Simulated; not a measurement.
Question: Name a neutral molecule of Al, C, I and H with HOMO–LUMO gap (B3LYP/def2-TZVPP) between 5.45 and 5.75 eV and HOMO energy (ωB97M-V/def2-TZVPP) between -9.70 and -9.40 eV (PBE0-D4/def2-TZVP geometry).

Answer: `C[CH2][AlH][I]` (5.60 eV, -9.55 eV). Other molecules can fit too; these were computed, each in one conformer that needn't be the lowest.

B3LYP here is the variant with VWN-RPA as its local correlation; programs differ in this.

Wall times of runs on this molecule (10 atoms): PBE0-D4/def2-TZVPP single point, 3.2 s; PBE0-D4/def2-TZVP relaxation, 20 s. They ran on 4 threads of Arm Neoverse V1. The hosts were shared, and the program was a development build.
